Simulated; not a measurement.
The numbers below are computed, except where a source is named.
Rn7+, configuration [Xe] 4f14 5d10 6s1.

Level of theory: scalar-relativistic Kohn-Sham, BLYP, spin-polarised, spherical densities, finite nucleus; open shells are filled with parallel spins first (spin-orbit coupling, left out, can overturn this in heavy ions); Fermi nuclear charge, rms radius 5.6915 fm (a radial shooting solver on a logarithmic mesh with Libxc functionals).

Energy parts (hartree):
| part | energy |
|---|---|
| total | -23537.3744 |
| kinetic | 26972.3478 |
| electron-nucleus | -58781.5918 |
| Hartree | 8689.6723 |
| exchange-correlation | -417.8027 |

Orbitals (lengths in bohr, moments of r in powers of bohr; <r^-3> diverges for s and p1/2; r(max) is where P^2 peaks; r(90%) holds 90 % of the orbital's charge):
orbital  occ.  eigenvalue (hartree)  <r^-3>    r(max)      <r^2>  r(90%)
1s up       1             -3625.291       -  0.009128  0.0003153  0.0277
1s down     1             -3625.289       -  0.009128  0.0003153  0.0277
2s up       1             -662.8664       -   0.05342   0.004752  0.0985
2s down     1             -662.8653       -   0.05342   0.004752  0.0985
2p up       3             -562.8458   35850   0.04490   0.004118  0.0947
2p down     3             -562.8447   35850   0.04490   0.004118  0.0947
3s up       1             -164.9881       -    0.1508    0.03048   0.239
3s down     1             -164.9869       -    0.1508    0.03048   0.239
3p up       3             -136.6913    8471    0.1519    0.03196   0.248
3p down     3             -136.6900    8471    0.1519    0.03196   0.248
3d up       5             -109.5081   995.4    0.1239    0.02651   0.233
3d down     5             -109.5070   995.4    0.1239    0.02651   0.233
4s up       1             -41.75428       -    0.3374     0.1435   0.510
4s down     1             -41.75230       -    0.3374     0.1435   0.510
4p up       3             -32.48373    2142    0.3576     0.1653   0.552
4p down     3             -32.48153    2142    0.3576     0.1653   0.552
4d up       5             -22.27912   225.6    0.3621     0.1831   0.591
4d down     5             -22.27663   225.7    0.3621     0.1831   0.591
4f up       7             -11.15631   48.06    0.3205     0.1958   0.638
4f down     7             -11.15365   48.07    0.3205     0.1958   0.638
5s up       1             -10.56172       -    0.7188     0.6578    1.09
5s down     1             -10.55669       -    0.7189     0.6573    1.09
5p up       3              -7.83997   451.4    0.7991     0.8423    1.24
5p down     3              -7.83290   452.2    0.7991     0.8400    1.24
5d up       5              -4.80407   36.14    0.9292      1.249    1.54
5d down     5              -4.78861   36.44    0.9278      1.240    1.53
6s up       1              -3.64119       -     1.554      3.017    2.31
6s down     0              -3.60027       -     1.552      3.032    2.32

The highest occupied level is 6s up at -99.082 eV. Summed over all electrons, <r^2> = 28.23 bohr^2, which gives a Langevin (diamagnetic) susceptibility term of -22.4 x 10^-6 cm^3/mol. Spin moment in Bohr magnetons: 1. For comparison, the ionisation energy in NIST's Atomic Spectra Database is 102 eV (theoretical). In exact Kohn-Sham theory the highest level is minus the ionisation energy, but local and semilocal functionals leave it too shallow, through self-interaction and a potential that decays too fast; potentials with the right tail come closer.

Run time: the run behind this took 0.32 s (wall time) on one thread (processor not recorded).
